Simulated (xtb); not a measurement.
xtb input (GFN1-xTB):

```bash
xtb mol.xyz --gfn 1 --sp --chrg 0 --uhf 0
```
mol.xyz:
```
4

Bi     0.00044982    -0.00166659     0.25383416
F     -1.37167859    -1.02994141    -0.78467261
F     -0.21263127     1.70933239    -0.76874137
F      1.58016150    -0.66402128    -0.78750108
```

Output:

```
           -------------------------------------------------
          |                Calculation Setup                |
           -------------------------------------------------

           -------------------------------------------------
          |                 G F N 1 - x T B                 |
           -------------------------------------------------

        Reference                      10.1021/acs.jctc.7b00118
      * Hamiltonian:
        H0-scaling (s, p, d)           1.850000    2.250000    2.000000
        zeta-weighting                 0.000000
      * Dispersion:
        s8                             2.400000
        a1                             0.630000
        a2                             5.000000
        s9                             0.000000
      * Repulsion:
        kExp                           1.500000
        rExp                           1.000000
      * Coulomb:
        alpha                          2.000000
        third order                    atomic
        anisotropic                    false
      * Halogen bond correction:
        rad-scale                      1.300000
        damping                        0.440000

          ...................................................
          :                      SETUP                      :
          :.................................................:
          :  # basis functions                  16          :
          :  # atomic orbitals                  16          :
          :  # shells                            8          :
          :  # electrons                        26          :
          :  # halogen bonds                     0          :
          :  max. iterations                   250          :
          :  Hamiltonian                  GFN1-xTB          :
          :  restarted?                      false          :
          :  GBSA solvation                  false          :
          :  PC potential                    false          :
          :  electronic temp.          300.0000000     K    :
          :  accuracy                    1.0000000          :
          :  -> integral cutoff          0.2500000E+02      :
          :  -> integral neglect         0.1000000E-07      :
          :  -> SCF convergence          0.1000000E-05 Eh   :
          :  -> wf. convergence          0.2000000E-04 e    :
          :  Broyden damping             0.4000000          :
          :  net charge                          0          :
          :  unpaired electrons                  0          :
          ...................................................

 iter      E             dE          RMSdq      gap      omega  full diag
   1    -17.5985293 -0.175985E+02  0.781E+00    7.41       0.0  T
   2    -17.6522021 -0.536728E-01  0.182E+00    5.70       1.0  T
   3    -17.6662317 -0.140295E-01  0.287E+00    6.64       1.0  T
   4    -17.6766561 -0.104244E-01  0.447E-01    6.16       1.0  T
   5    -17.6773755 -0.719403E-03  0.866E-02    6.27       1.0  T
   6    -17.6774124 -0.368966E-04  0.193E-02    6.25       2.6  T
   7    -17.6774139 -0.151223E-05  0.581E-04    6.25      86.0  T
   8    -17.6774139 -0.157136E-08  0.684E-07    6.25   73063.1  T
   9    -17.6774139  0.000000E+00  0.115E-08    6.25  100000.0  T

   *** convergence criteria satisfied after 9 iterations ***

         #    Occupation            Energy/Eh            Energy/eV
      -------------------------------------------------------------
         1        2.0000           -1.0197012             -27.7475
       ...           ...                  ...                  ...
         7        2.0000           -0.5230582             -14.2331
         8        2.0000           -0.4990918             -13.5810
         9        2.0000           -0.4990918             -13.5810
        10        2.0000           -0.4972708             -13.5314
        11        2.0000           -0.4967616             -13.5176
        12        2.0000           -0.4967616             -13.5176
        13        2.0000           -0.4809230             -13.0866 (HOMO)
        14                         -0.2511069              -6.8330 (LUMO)
        15                         -0.2503981              -6.8137
        16                         -0.2503981              -6.8137
      -------------------------------------------------------------
                  HL-Gap            0.2298161 Eh            6.2536 eV
             Fermi-level           -0.3660149 Eh           -9.9598 eV

 SCC (total)                   0 d,  0 h,  0 min,  0.003 sec
 SCC setup                      ...        0 min,  0.000 sec (  2.859%)
 Dispersion                     ...        0 min,  0.000 sec (  1.427%)
 classical contributions        ...        0 min,  0.000 sec (  0.623%)
 integral evaluation            ...        0 min,  0.001 sec ( 23.135%)
 iterations                     ...        0 min,  0.001 sec ( 34.962%)
 molecular gradient             ...        0 min,  0.001 sec ( 31.940%)
 printout                       ...        0 min,  0.000 sec (  4.690%)

         :::::::::::::::::::::::::::::::::::::::::::::::::::::
         ::                     SUMMARY                     ::
         :::::::::::::::::::::::::::::::::::::::::::::::::::::
         :: total energy             -17.675180130305 Eh    ::
         :: gradient norm              0.002724063056 Eh/a0 ::
         :: HOMO-LUMO gap              6.253614854648 eV    ::
         ::.................................................::
         :: SCC energy               -17.677413870596 Eh    ::
         :: -> electrostatic           0.173064860867 Eh    ::
         :: repulsion energy           0.002952509330 Eh    ::
         :: dispersion energy         -0.000718769040 Eh    ::
         :: halogen bond corr.         0.000000000000 Eh    ::
         :: add. restraining           0.000000000000 Eh    ::
         :: total charge               0.000000000000 e     ::
         :::::::::::::::::::::::::::::::::::::::::::::::::::::

           -------------------------------------------------
          |                Property Printout                |
           -------------------------------------------------

    * Orbital Energies and Occupations

         #    Occupation            Energy/Eh            Energy/eV
      -------------------------------------------------------------
         1        2.0000           -1.0197012             -27.7475
         2        2.0000           -0.7856696             -21.3792
         3        2.0000           -0.7856696             -21.3792
         4        2.0000           -0.7643438             -20.7989
         5        2.0000           -0.5299946             -14.4219
         6        2.0000           -0.5299946             -14.4219
         7        2.0000           -0.5230582             -14.2331
         8        2.0000           -0.4990918             -13.5810
         9        2.0000           -0.4990918             -13.5810
        10        2.0000           -0.4972708             -13.5314
        11        2.0000           -0.4967616             -13.5176
        12        2.0000           -0.4967616             -13.5176
        13        2.0000           -0.4809230             -13.0866 (HOMO)
        14                         -0.2511069              -6.8330 (LUMO)
        15                         -0.2503981              -6.8137
        16                         -0.2503981              -6.8137
      -------------------------------------------------------------
                  HL-Gap            0.2298161 Eh            6.2536 eV
             Fermi-level           -0.3660149 Eh           -9.9598 eV

  Mulliken/CM5 charges         n(s)   n(p)   n(d)
     1Bi    1.20068  1.33893   1.987  1.812  0.000
     2F    -0.40023 -0.44631   1.874  5.526  0.000
Note: The following floating-point exceptions are signalling: IEEE_UNDERFLOW_FLAG IEEE_DENORMAL
normal termination of xtb
     3F    -0.40023 -0.44631   1.874  5.526  0.000
     4F    -0.40023 -0.44631   1.874  5.526  0.000

Wiberg/Mayer (AO) data.
largest (>0.10) Wiberg bond orders for each atom

 ---------------------------------------------------------------------------
     #   Z sym  total        # sym  WBO       # sym  WBO       # sym  WBO
 ---------------------------------------------------------------------------
     1  83 Bi   2.499 --     3 F    0.833     2 F    0.833     4 F    0.833
     2   9 F    0.942 --     1 Bi   0.833
     3   9 F    0.942 --     1 Bi   0.833
     4   9 F    0.942 --     1 Bi   0.833
 ---------------------------------------------------------------------------

Topologies differ in total number of bonds
Writing topology from bond orders to xtbtopo.mol

 dipole moment from electron density (au)
     X       Y       Z
   0.0046  -0.0170   2.5916  total (Debye):    6.587

           -------------------------------------------------
          | TOTAL ENERGY              -17.675180130305 Eh   |
          | GRADIENT NORM               0.002724063056 Eh/α |
          | HOMO-LUMO GAP               6.253614854648 eV   |
           -------------------------------------------------

------------------------------------------------------------------------
------------------------------------------------------------------------
 total:
 SCF:
```
